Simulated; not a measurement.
Consider the formal exchange of groups at a C–O bond: `FCO[SiH3]` + `[BH2][AlH2]` → `FC[BH][AlH2]` + `O[SiH3]`.

Isolated molecules relaxed with PBE0-D4/def2-TZVP; ΔE leaves out vibrations. CCSD(T)/CBS is the MP2 limit (def2-TZVPP, def2-QZVPP) plus CCSD(T) − MP2 in def2-TZVPP, frozen cores. This one scheme is used for every species. Functionals use def2-TZVPP. One conformer a species, not always the lowest. Close contacts that the SMILES don't draw, and that count in the energies: Al···F 2.14 Å in `FC[BH][AlH2]`.

`FCO[SiH3]`:

Z-matrix (Å, degrees):
```
C
O 1 1.369
F 1 1.378 2 110.6
H 1 1.098 2 111.9 3 118.7
H 1 1.092 2 108.7 3 -117.9
Si 2 1.660 1 124.0 3 -63.6
H 6 1.480 2 105.6 1 -159.4
H 6 1.482 2 111.6 1 80.8
H 6 1.488 2 109.0 1 -40.2
```

`[BH2][AlH2]`:

Cartesian coordinates in Å:
```
B -0.975 0.126 0.523
Al 0.877 -0.113 -0.470
H -1.891 0.745 0.054
H -1.201 -0.346 1.603
H 1.129 -1.343 -1.452
H 2.062 0.931 -0.259
```

`FC[BH][AlH2]`:

Cartesian coordinates in Å:
```
F 0.552 0.339 -1.189
C 1.168 -0.076 0.086
B -0.016 -0.321 1.058
Al -1.441 0.194 -0.435
H 1.767 -0.955 -0.169
H 1.840 0.746 0.350
H 0.192 -0.671 2.179
H -2.086 -0.945 -1.342
H -1.976 1.690 -0.539
```

`O[SiH3]`:

```xyz
6

O     0.260   -1.001    0.757
Si    0.093    0.310   -0.227
H    -0.536   -1.444    1.051
H    -0.598   -0.041   -1.498
H     1.467    0.781   -0.514
H    -0.687    1.395    0.431
```

Is it downhill or uphill in electronic energy at CCSD(T)/CBS, and by how much? (Best estimate.)

The calculation gave: Downhill: ΔE = -73.6 kJ/mol.

What do these levels give: r2SCAN-D4, CAM-B3LYP, LC-ωPBE, HF/def2-TZVPP, MP2/def2-TZVPP, MP2/CBS(def2)? (An estimate is asked.)

The calculation gave: r2SCAN-D4 -78.1, CAM-B3LYP -67.1, LC-ωPBE -72.3, HF/def2-TZVPP -41.0, MP2/def2-TZVPP -72.2, MP2/CBS(def2) -78.3 kJ/mol.

Largest T1 diagnostic among the species: 0.013.

At CCSD(T), def2-SVP lies +15.9 kJ/mol from the extrapolated value and def2-TZVPP +6.2 kJ/mol. From BLYP to BHLYP (50 % exact exchange), in def2-TZVPP and without D4, ΔE moves by +7.5 kJ/mol. Leaving LDA and LC-ωPBE aside and taking each functional with its dispersion term where it has one, the values, not all of them listed here, spread over 16.1 kJ/mol, from r2SCAN-D4 to BHLYP-D4. LDA lies −8.8 kJ/mol from PBE without D4.

Wall times of runs on species here (6 to 9 atoms): CCSD(T)/def2-SVP single point (4 runs), 0.3 to 3.5 s each; PBE0-D4/def2-TZVPP single point (4 runs), 0.65 to 3.3 s each; r2SCAN-D4/def2-TZVPP single point (4 runs), 1.1 to 6 s each; PBE0-D4/def2-TZVP relaxation (4 runs), 3.6 to 45 s each; CCSD(T)/def2-TZVPP single point (4 runs), 2.7 to 94 s each; CCSD(T)/def2-QZVPP single point, 3.7 min. They ran on 2 threads of various AMD EPYC, Arm Neoverse and Intel Xeon processors (where recorded). Some hosts were shared, and the program was a development build.
